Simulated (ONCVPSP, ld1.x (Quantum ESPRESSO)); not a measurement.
**Pseudopotentials across the periodic table**

Generated with ld1.x 7.5 (TM, RRKJ, ultrasoft, PAW), atompaw 4.2 or ONCVPSP 4.0.1. The cutoff is in Ry: for ld1.x and atompaw files where the sum of valence levels is converged to 10 mRy in a Bessel basis, for ONCV files where the hardest occupied wave has 1 mHa per electron of residual kinetic energy. The error is the largest all-electron minus pseudo excitation energy over each file’s own four to seven test configurations (ionisations up to +4, promotions, holes and added fractions of an electron), all of which were solved. The labels leave out finer settings (local radius, basis sizes, second energies), which also bear on the numbers. Spin-polarised tests are not counted. The rows are a selection from randomly drawn settings: files with unsolved tests, undetermined cutoffs or missed reference levels are left out.

A true bound ghost makes a file unfit for plane-wave use even where its test errors are small: the radial tests pick states by their node count and pass the ghost by.

```tsv
element	potential	cutoff (Ry)	largest error (meV)	bound ghosts
He	PAW, PBEsol, non-relativistic, rc 0.50/0.35 (sp), local smoothed, core correction no, reference 1s2	120	0.0	none
K	ONCV, PBE, scalar-relativistic, rc 2.45/1.65/2.30 (spd), local smoothed, core correction yes, reference 3s2 3p6 4s1, qcut 4.5/10.1/3.8, projectors 2/2/1	49	+20	none
Co	ONCV, LDA (Perdew-Zunger), scalar-relativistic, rc 1.05/1.25/1.10 (spd), local smoothed, core correction yes, reference 3s2 3p6 3d7 4s1.5, qcut 13.3/11.9/14.5, projectors 2/3/2	159	-17	none
Hf	ONCV, Wu-Cohen, scalar-relativistic, rc 1.65/2.25/2.65/2.50 (spdf), local smoothed, core correction yes, reference 5s2 5p6 5d3 6s1, qcut 8.3/6.2/5.4/4.1, projectors 2/2/2/2	46	+4.2	none
Cf	ONCV, PBEsol, scalar-relativistic, rc 2.10/2.15/2.10/1.25 (spdf), local smoothed, core correction no, reference 5f10 6s2 6p6 7s1 7p1, qcut 4.7/5.4/4.7/12, projectors 2/3/2/1	129	-9.8	s
```

Question: Fill in the row for Bi: ONCV, PBE, scalar-relativistic, rc 1.25/1.70/1.50 (spd), local smoothed, core correction yes, reference 5s2 5p6 5d10 6s2 6p2.75, qcut 10.1/10.1/8.3, projectors 2/2/2.

Answer: cutoff 78 Ry, largest error -257 meV, bound ghosts: none.

Question: Fill in the row for O: ONCV, PBEsol, scalar-relativistic, rc 0.75/1.80/1.45 (spd), local smoothed, core correction yes, reference 2s2 2p4, qcut 9.6/8.8/5.7, projectors 2/1/2.

Answer: cutoff 80 Ry, largest error +1284 meV, bound ghosts: none.

Question: Fill in the row for C: ONCV, PBE, scalar-relativistic, rc 0.95/2.75 (sp), local smoothed, core correction yes, reference 2s1 2p3, qcut 8.2/6.3, projectors 2/2.

Answer: cutoff 41 Ry, largest error +822 meV, bound ghosts: none.

Time and hardware: 8 timed runs behind this took 1.4 to 7 s of wall time each (median 4.2 s), on one thread (processor not recorded).
